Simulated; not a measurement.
A short molecular-dynamics run on C$_{2}$H$_{5}$F$_{3}$OSn (`CC[O][Sn]([F])([F])[F]`).

```yaml
crystal:
  periodic: [false, false, false]
  atoms:
    - {symbol: C, position_ang: [-0.000800, -0.758827, 1.915137]}
    - {symbol: C, position_ang: [0.381898, -0.517979, 0.478645]}
    - {symbol: O, position_ang: [-0.514940, 0.466028, -0.052134]}
    - {symbol: Sn, position_ang: [-0.349338, 1.047062, -1.869953]}
    - {symbol: F, position_ang: [-0.553174, -0.370595, -3.104089]}
    - {symbol: F, position_ang: [-1.665839, 2.337383, -2.249623]}
    - {symbol: F, position_ang: [1.339241, 1.816274, -2.232576]}
    - {symbol: H, position_ang: [-1.027262, -1.123034, 1.983139]}
    - {symbol: H, position_ang: [0.663163, -1.506295, 2.356376]}
    - {symbol: H, position_ang: [0.080802, 0.162728, 2.493895]}
    - {symbol: H, position_ang: [0.306997, -1.447273, -0.098000]}
    - {symbol: H, position_ang: [1.416155, -0.160575, 0.413183]}
basis:
  gaussian: {orbitals: def2-SVP}
hamiltonian: {xc: {name: revPBE}, dispersion: d3bjatm}
md: {timestep: 0.5 fs, n_steps: 30, ensemble: nve, temperature: 300, initial_velocities: maxwell_boltzmann, seed: 916}
```

```sh
$ dft run in.yaml --threads 4 --pin off --events-out ev --progress --plain --max-ram 11315MiB
```

| step | time (fs) | potential energy (eV) | kinetic (eV) | T (K) | conserved (eV) |
| --- | --- | --- | --- | --- | --- |
| 0 | 0.0 | -18174.4483 | 0.3878 | 300 | -18174.0605 |
| 1 | 0.5 | -18174.4336 | 0.3732 | 289 | -18174.0603 |
| 2 | 1.0 | -18174.4141 | 0.3540 | 274 | -18174.0601 |
| 3 | 1.5 | -18174.3939 | 0.3340 | 258 | -18174.0599 |
| 4 | 2.0 | -18174.3761 | 0.3163 | 245 | -18174.0598 |
| 5 | 2.5 | -18174.3621 | 0.3023 | 234 | -18174.0599 |
| 6 | 3.0 | -18174.3509 | 0.2909 | 225 | -18174.0600 |
| 7 | 3.5 | -18174.3403 | 0.2802 | 217 | -18174.0601 |
| 8 | 4.0 | -18174.3283 | 0.2681 | 207 | -18174.0602 |
| 9 | 4.5 | -18174.3142 | 0.2542 | 197 | -18174.0601 |
| 10 | 5.0 | -18174.2996 | 0.2397 | 185 | -18174.0599 |
| 11 | 5.5 | -18174.2872 | 0.2275 | 176 | -18174.0597 |
| 12 | 6.0 | -18174.2801 | 0.2207 | 171 | -18174.0595 |
| 13 | 6.5 | -18174.2812 | 0.2218 | 172 | -18174.0594 |
| 14 | 7.0 | -18174.2919 | 0.2325 | 180 | -18174.0594 |
| 15 | 7.5 | -18174.3124 | 0.2529 | 196 | -18174.0595 |
| 16 | 8.0 | -18174.3415 | 0.2819 | 218 | -18174.0596 |
| 17 | 8.5 | -18174.3770 | 0.3172 | 245 | -18174.0598 |
| 18 | 9.0 | -18174.4160 | 0.3560 | 275 | -18174.0600 |
| 19 | 9.5 | -18174.4551 | 0.3949 | 306 | -18174.0602 |
| 20 | 10.0 | -18174.4910 | 0.4306 | 333 | -18174.0604 |
| 21 | 10.5 | -18174.5209 | 0.4604 | 356 | -18174.0605 |
| 22 | 11.0 | -18174.5433 | 0.4828 | 374 | -18174.0605 |
| 23 | 11.5 | -18174.5585 | 0.4982 | 385 | -18174.0603 |
| 24 | 12.0 | -18174.5685 | 0.5084 | 393 | -18174.0602 |
| 25 | 12.5 | -18174.5761 | 0.5161 | 399 | -18174.0600 |
| 26 | 13.0 | -18174.5831 | 0.5230 | 405 | -18174.0601 |
| 27 | 13.5 | -18174.5892 | 0.5289 | 409 | -18174.0602 |
| 28 | 14.0 | -18174.5919 | 0.5314 | 411 | -18174.0604 |
| 29 | 14.5 | -18174.5878 | 0.5272 | 408 | -18174.0606 |
| 30 | 15.0 | -18174.5743 | 0.5136 | 397 | -18174.0606 |

Velocities are drawn at the set temperature; a run this short doesn't reach equilibrium.

Frames (Å, forces in eV/Å):

```xyz
12
time=0.0 fs
C    -0.001   -0.759    1.915    0.070   -0.031   -0.074
C     0.382   -0.518    0.479   -0.134    0.097    0.048
O    -0.515    0.466   -0.052   -0.492   -0.103    1.324
Sn   -0.349    1.047   -1.870    0.039   -0.070    0.092
F    -0.553   -0.371   -3.104   -0.172   -1.199   -1.033
F    -1.666    2.337   -2.250   -1.148    1.118   -0.313
F     1.339    1.816   -2.233    1.424    0.646   -0.298
H    -1.027   -1.123    1.983   -0.534   -0.181    0.048
H     0.663   -1.506    2.356    0.325   -0.377    0.244
H     0.081    0.163    2.494    0.030    0.474    0.308
H     0.307   -1.447   -0.098    0.011   -0.518   -0.305
H     1.416   -0.161    0.413    0.582    0.144   -0.041
12
time=1.0 fs
C     0.007   -0.763    1.916   -0.906    0.391   -0.442
C     0.380   -0.516    0.481   -0.241   -0.504   -0.161
O    -0.518    0.463   -0.053   -0.340   -0.102    1.370
Sn   -0.349    1.049   -1.870    0.109   -0.181    0.151
F    -0.555   -0.371   -3.100   -0.174   -1.204   -1.037
F    -1.667    2.332   -2.252   -1.228    1.201   -0.335
F     1.341    1.812   -2.233    1.449    0.663   -0.304
H    -1.026   -1.129    1.964   -0.374   -0.164    0.111
H     0.653   -1.500    2.351    0.799   -0.818    0.573
H     0.053    0.168    2.484    0.124    0.439    0.353
H     0.316   -1.455   -0.108   -0.015   -0.161   -0.051
H     1.419   -0.191    0.444    0.797    0.438   -0.227
12
time=2.0 fs
C     0.014   -0.766    1.917   -1.692    0.668   -0.529
C     0.379   -0.513    0.483   -0.034   -0.979   -0.386
O    -0.522    0.460   -0.053   -0.196   -0.097    1.393
Sn   -0.349    1.052   -1.871    0.178   -0.287    0.197
F    -0.557   -0.372   -3.097   -0.172   -1.188   -1.022
F    -1.669    2.328   -2.254   -1.288    1.263   -0.351
F     1.344    1.808   -2.234    1.449    0.669   -0.305
H    -1.028   -1.136    1.946   -0.110   -0.110    0.179
H     0.650   -1.502    2.350    0.998   -0.963    0.723
H     0.026    0.177    2.478    0.207    0.219    0.288
H     0.324   -1.463   -0.119   -0.041    0.199    0.200
H     1.429   -0.218    0.474    0.702    0.607   -0.388
12
time=3.0 fs
C     0.020   -0.769    1.918   -2.068    0.619   -0.307
C     0.377   -0.512    0.484    0.452   -1.252   -0.546
O    -0.526    0.457   -0.052   -0.073   -0.088    1.388
Sn   -0.349    1.054   -1.871    0.241   -0.384    0.232
F    -0.559   -0.374   -3.094   -0.167   -1.155   -0.992
F    -1.672    2.324   -2.256   -1.327    1.304   -0.361
F     1.347    1.804   -2.234    1.426    0.664   -0.300
H    -1.031   -1.145    1.930    0.157   -0.053    0.251
H     0.656   -1.512    2.357    0.813   -0.683    0.610
H     0.000    0.189    2.475    0.290   -0.100    0.164
H     0.332   -1.470   -0.127   -0.070    0.460    0.384
H     1.445   -0.239    0.499    0.326    0.667   -0.526
12
time=4.0 fs
C     0.024   -0.771    1.918   -2.055    0.292    0.094
C     0.375   -0.512    0.485    1.040   -1.325   -0.600
O    -0.530    0.454   -0.051    0.025   -0.072    1.349
Sn   -0.348    1.057   -1.871    0.295   -0.471    0.261
F    -0.561   -0.376   -3.092   -0.159   -1.104   -0.947
F    -1.675    2.320   -2.259   -1.341    1.322   -0.364
F     1.351    1.801   -2.235    1.379    0.648   -0.290
H    -1.033   -1.153    1.916    0.347   -0.016    0.320
H     0.670   -1.529    2.369    0.362   -0.110    0.306
H    -0.022    0.199    2.473    0.370   -0.406    0.041
H     0.339   -1.473   -0.132   -0.099    0.574    0.469
H     1.465   -0.254    0.519   -0.164    0.667   -0.640
12
time=5.0 fs
C     0.026   -0.774    1.919   -1.812   -0.121    0.481
C     0.375   -0.513    0.486    1.544   -1.220   -0.536
O    -0.533    0.450   -0.048    0.098   -0.048    1.277
Sn   -0.348    1.059   -1.871    0.335   -0.546    0.286
F    -0.563   -0.379   -3.090   -0.148   -1.038   -0.890
F    -1.679    2.318   -2.262   -1.331    1.318   -0.362
F     1.356    1.798   -2.236    1.312    0.623   -0.275
H    -1.031   -1.162    1.905    0.422   -0.013    0.376
H     0.688   -1.546    2.384   -0.132    0.491   -0.040
H    -0.041    0.206    2.472    0.436   -0.613   -0.039
H     0.346   -1.470   -0.133   -0.125    0.524    0.444
H     1.483   -0.262    0.534   -0.598    0.644   -0.720
12
time=6.0 fs
C     0.027   -0.776    1.919   -1.475   -0.469    0.720
C     0.376   -0.514    0.486    1.850   -0.959   -0.363
O    -0.537    0.447   -0.045    0.149   -0.019    1.172
Sn   -0.348    1.061   -1.872    0.361   -0.611    0.309
F    -0.565   -0.382   -3.089   -0.133   -0.958   -0.822
F    -1.684    2.316   -2.265   -1.297    1.291   -0.354
F     1.362    1.795   -2.237    1.226    0.589   -0.257
H    -1.026   -1.172    1.898    0.370   -0.047    0.410
H     0.704   -1.560    2.398   -0.510    0.930   -0.312
H    -0.055    0.207    2.470    0.478   -0.679   -0.056
H     0.351   -1.463   -0.129   -0.144    0.315    0.311
H     1.496   -0.264    0.541   -0.876    0.617   -0.757
12
time=7.0 fs
C     0.027   -0.779    1.921   -1.110   -0.698    0.763
C     0.378   -0.517    0.486    1.912   -0.577   -0.106
O    -0.541    0.444   -0.041    0.182    0.013    1.039
Sn   -0.347    1.063   -1.872    0.369   -0.664    0.331
F    -0.567   -0.386   -3.088   -0.116   -0.867   -0.747
F    -1.689    2.314   -2.268   -1.239    1.244   -0.341
F     1.368    1.793   -2.239    1.126    0.549   -0.236
H    -1.017   -1.181    1.895    0.209   -0.113    0.418
H     0.716   -1.564    2.410   -0.706    1.137   -0.461
H    -0.065    0.201    2.468    0.485   -0.591   -0.006
H     0.355   -1.452   -0.123   -0.154   -0.023    0.092
H     1.500   -0.260    0.541   -0.959    0.589   -0.746
12
time=8.0 fs
C     0.025   -0.782    1.923   -0.772   -0.798    0.610
C     0.381   -0.520    0.486    1.721   -0.153    0.180
O    -0.544    0.440   -0.037    0.200    0.045    0.884
Sn   -0.347    1.066   -1.872    0.361   -0.706    0.351
F    -0.569   -0.390   -3.087   -0.097   -0.766   -0.665
F    -1.695    2.314   -2.271   -1.159    1.177   -0.322
F     1.374    1.791   -2.240    1.013    0.503   -0.212
H    -1.006   -1.192    1.895   -0.021   -0.196    0.399
H     0.721   -1.558    2.417   -0.705    1.102   -0.475
H    -0.071    0.190    2.466    0.455   -0.366    0.101
H     0.357   -1.442   -0.115   -0.152   -0.408   -0.162
H     1.495   -0.250    0.534   -0.842    0.566   -0.689
12
time=9.0 fs
C     0.024   -0.786    1.925   -0.539   -0.753    0.287
C     0.387   -0.523    0.486    1.286    0.177    0.406
O    -0.548    0.437   -0.032    0.203    0.075    0.714
Sn   -0.346    1.068   -1.872    0.338   -0.740    0.366
F    -0.572   -0.395   -3.087   -0.076   -0.656   -0.578
F    -1.701    2.313   -2.275   -1.059    1.093   -0.298
F     1.382    1.789   -2.242    0.889    0.453   -0.185
H    -0.995   -1.205    1.900   -0.254   -0.269    0.358
H     0.719   -1.541    2.420   -0.504    0.833   -0.351
H    -0.072    0.176    2.464    0.389   -0.053    0.238
H     0.358   -1.435   -0.110   -0.135   -0.710   -0.363
H     1.482   -0.235    0.521   -0.538    0.551   -0.594
12
time=10.0 fs
C     0.021   -0.790    1.928   -0.498   -0.534   -0.154
C     0.393   -0.526    0.487    0.660    0.284    0.485
O    -0.551    0.434   -0.026    0.191    0.099    0.538
Sn   -0.346    1.070   -1.872    0.302   -0.764    0.374
F    -0.574   -0.400   -3.087   -0.054   -0.540   -0.487
F    -1.708    2.314   -2.278   -0.942    0.994   -0.270
F     1.389    1.787   -2.243    0.756    0.399   -0.156
H    -0.987   -1.220    1.908   -0.411   -0.302    0.301
H     0.713   -1.516    2.420   -0.108    0.355   -0.094
H    -0.069    0.161    2.466    0.296    0.264    0.360
H     0.358   -1.436   -0.107   -0.095   -0.796   -0.426
H     1.464   -0.215    0.502   -0.097    0.541   -0.472
12
time=11.0 fs
C     0.019   -0.795    1.930   -0.668   -0.147   -0.608
C     0.399   -0.529    0.488   -0.033    0.145    0.392
O    -0.554    0.431   -0.021    0.162    0.116    0.362
Sn   -0.346    1.072   -1.872    0.255   -0.779    0.371
F    -0.576   -0.405   -3.087   -0.031   -0.420   -0.393
F    -1.716    2.315   -2.282   -0.809    0.883   -0.236
F     1.397    1.786   -2.245    0.616    0.342   -0.125
H    -0.983   -1.238    1.918   -0.434   -0.270    0.236
H     0.705   -1.488    2.419    0.416   -0.244    0.247
H    -0.064    0.148    2.470    0.189    0.481    0.414
H     0.356   -1.443   -0.109   -0.028   -0.621   -0.322
H     1.446   -0.190    0.478    0.364    0.514   -0.337
12
time=12.0 fs
C     0.016   -0.800    1.932   -0.903    0.283   -0.905
C     0.406   -0.531    0.489   -0.598   -0.115    0.173
O    -0.557    0.428   -0.015    0.118    0.126    0.190
Sn   -0.345    1.074   -1.872    0.201   -0.785    0.356
F    -0.579   -0.411   -3.088   -0.007   -0.297   -0.298
F    -1.724    2.316   -2.286   -0.666    0.762   -0.199
F     1.406    1.785   -2.247    0.472    0.285   -0.092
H    -0.982   -1.259    1.932   -0.318   -0.172    0.167
H     0.702   -1.463    2.420    0.886   -0.768    0.549
H    -0.056    0.140    2.478    0.082    0.520    0.359
H     0.355   -1.457   -0.113    0.061   -0.262   -0.105
H     1.430   -0.160    0.451    0.672    0.422   -0.194
12
time=13.0 fs
C     0.012   -0.805    1.934   -0.929    0.545   -0.870
C     0.412   -0.534    0.490   -0.871   -0.300   -0.094
O    -0.560    0.425   -0.009    0.060    0.130    0.023
Sn   -0.345    1.076   -1.872    0.141   -0.783    0.328
F    -0.581   -0.417   -3.089    0.016   -0.174   -0.203
F    -1.732    2.318   -2.290   -0.515    0.636   -0.159
F     1.414    1.784   -2.248    0.324    0.226   -0.057
H    -0.985   -1.281    1.946   -0.111   -0.030    0.096
H     0.707   -1.444    2.426    1.055   -0.984    0.638
H    -0.048    0.137    2.490   -0.018    0.379    0.201
H     0.354   -1.473   -0.119    0.155    0.140    0.133
H     1.421   -0.125    0.422    0.692    0.215   -0.035
12
time=14.0 fs
C     0.007   -0.809    1.934   -0.571    0.525   -0.464
C     0.417   -0.537    0.491   -0.843   -0.290   -0.347
O    -0.563    0.422   -0.002   -0.002    0.130   -0.137
Sn   -0.344    1.077   -1.872    0.077   -0.773    0.288
F    -0.584   -0.422   -3.089    0.040   -0.053   -0.110
F    -1.741    2.320   -2.294   -0.359    0.506   -0.116
F     1.423    1.783   -2.250    0.176    0.168   -0.022
H    -0.988   -1.303    1.962    0.115    0.120    0.023
H     0.721   -1.435    2.439    0.799   -0.813    0.436
H    -0.040    0.137    2.504   -0.109    0.126   -0.018
H     0.355   -1.487   -0.123    0.235    0.465    0.316
H     1.419   -0.089    0.393    0.443   -0.111    0.152
12
time=15.0 fs
C     0.002   -0.813    1.935    0.086    0.312    0.145
C     0.422   -0.540    0.492   -0.651   -0.086   -0.531
O    -0.566    0.419    0.004   -0.059    0.126   -0.288
Sn   -0.343    1.079   -1.872    0.012   -0.756    0.239
F    -0.586   -0.428   -3.090    0.063    0.065   -0.020
F    -1.749    2.323   -2.298   -0.202    0.377   -0.073
F     1.432    1.782   -2.252    0.029    0.111    0.013
H    -0.991   -1.325    1.977    0.294    0.243   -0.051
H     0.744   -1.434    2.455    0.256   -0.410    0.043
H    -0.034    0.139    2.517   -0.189   -0.141   -0.236
H     0.357   -1.498   -0.124    0.286    0.647    0.402
H     1.420   -0.054    0.366    0.074   -0.490    0.357
```

It took 61 s on 4 threads of an Arm Neoverse V1 on a shared host, with 0.19 GiB of host memory at the peak.
